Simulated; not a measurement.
All-electron atom: neutral mendelevium in [Rn] 5f13 7s1 6d1 (not the ground configuration).

All-electron calculation, Dirac Kohn-Sham, BLYP, spin-unpolarised, spherical densities, finite nucleus; open shells fill j = l - 1/2 first; Fermi nuclear charge, rms radius 5.89 fm (estimated from 0.836 A^(1/3) + 0.57 fm). Program: a radial shooting solver on a logarithmic mesh with Libxc functionals.

Energy parts (Ry):
total: -71625.0314
kinetic: 92853.9534
electron-nucleus: -189702.3306
Hartree: 26370.3103
exchange-correlation: -1146.9645

Orbitals (lengths in bohr, moments of r in powers of bohr; r(90%) holds 90 % of the orbital's charge):
| orbital | occ. | eigenvalue (Ry) | r(90%) |
|---|---|---|---|
| 1s1/2 | 2 | -10714.23 | 0.0221 |
| 2s1/2 | 2 | -2075.752 | 0.0777 |
| 2p1/2 | 2 | -2011.664 | 0.0665 |
| 2p3/2 | 4 | -1558.937 | 0.0819 |
| 3s1/2 | 2 | -538.8615 | 0.189 |
| 3p1/2 | 2 | -508.7329 | 0.181 |
| 3p3/2 | 4 | -401.9027 | 0.209 |
| 3d3/2 | 4 | -354.4431 | 0.186 |
| 3d5/2 | 6 | -334.0779 | 0.194 |
| 4s1/2 | 2 | -144.2123 | 0.393 |
| 4p1/2 | 2 | -130.0785 | 0.393 |
| 4p3/2 | 4 | -100.9486 | 0.448 |
| 4d3/2 | 4 | -78.63806 | 0.449 |
| 4d5/2 | 6 | -73.49704 | 0.464 |
| 4f5/2 | 6 | -44.09150 | 0.456 |
| 4f7/2 | 8 | -42.65484 | 0.463 |
| 5s1/2 | 2 | -33.13516 | 0.785 |
| 5p1/2 | 2 | -27.24077 | 0.813 |
| 5p3/2 | 4 | -19.62346 | 0.930 |
| 5d3/2 | 4 | -10.99683 | 1.04 |
| 5d5/2 | 6 | -9.87480 | 1.08 |
| 5f5/2 | 6 | -0.44951 | 1.74 |
| 5f7/2 | 7 | -0.29263 | 1.84 |
| 6s1/2 | 2 | -4.48186 | 1.76 |
| 6p1/2 | 2 | -2.72952 | 2.00 |
| 6p3/2 | 4 | -1.59452 | 2.47 |
| 6d3/2 | 1 | -0.05043 | 7.47 |
| 6d5/2 | 0 | -0.02723 | 9.80 |
| 7s1/2 | 1 | -0.30678 | 5.71 |

The highest occupied level is 6d3/2 at -0.686 eV. The density falls to 0.001 e/bohr^3 at r = 4.87 bohr. The electron density at the nucleus is 1.329e+07 e/bohr^3.

Run time: the run behind this took 0.27 s of wall time on one thread (processor not recorded).
